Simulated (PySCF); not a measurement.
propylene carbonate (C$_{4}$H$_{6}$O$_{3}$), singlet, at a GFN2-xTB geometry. Base run: PySCF with HF/3-21G.

Geometry (Å):
```xyz
13

C      2.2196    -0.2012     0.3231
C      0.9816    -0.3021    -0.5577
C      0.0007    -1.4106    -0.1130
O     -1.1478    -0.7066     0.3138
C     -0.9991     0.6129     0.0960
O     -1.8202     1.4293     0.3477
O      0.1979     0.8790    -0.4471
H      1.9323    -0.0850     1.3656
H      2.8080     0.6629     0.0279
H      2.8229    -1.0980     0.2129
H      1.2713    -0.4086    -1.6089
H     -0.2792    -2.0834    -0.9286
H      0.3883    -1.9951     0.7255
```
Charge 0, spin multiplicity 1.
All else is at PySCF's defaults.
Base energy -377.44832 Eh.

Variants of this job, named by their change:

| change | ΔE vs base (kcal/mol) | <S^2> | SCF cycles | dipole (D) | outcome |
|---|---|---|---|---|---|
| base | 0.000 | 0.000 | 11 | 6.30 | converged |
| charge = -1; multiplicity = 2 | 107.5 | 0.760 | 15 | - | converged |
| charge = 0; multiplicity = 5 | 330.0 | 6.023 | 29 | 3.53 | converged |
| charge = 2; multiplicity = 1 | - | - | 50 | - | not converged |
| charge = 1; multiplicity = 2 | 261.6 | 0.989 | 31 | - | converged |
| reference = unrestricted | 0.000 | 0.000 | 16 | 6.30 | converged |
| charge = 0; multiplicity = 3 | 124.5 | 2.010 | 19 | 3.74 | converged |
| charge = 1; multiplicity = 4 | 352.4 | 3.773 | 30 | - | converged |
| charge = -1; multiplicity = 2; reference = restricted open-shell | 110.3 | 0.750 | 15 | - | converged |
| charge = 1; multiplicity = 2; reference = restricted open-shell | 274.2 | 0.750 | 34 | - | converged |
| charge = 0; multiplicity = 5; reference = restricted open-shell | 360.6 | 6.000 | 28 | 2.29 | converged |
| charge = 0; multiplicity = 3; reference = restricted open-shell | 127.8 | 2.000 | 18 | 3.75 | converged |

Open shells are given as the SCF converged; they aren't shown to be the lowest states, and a large step between rows can be another state.

All states are at the same geometry, so the differences are vertical. Another spin state of an ion may lie lower. Anions depend strongly on diffuse functions, and one that lies above the neutral species isn't bound at this level. A row whose <S^2> is well above S(S+1) is a mixture of spin states.
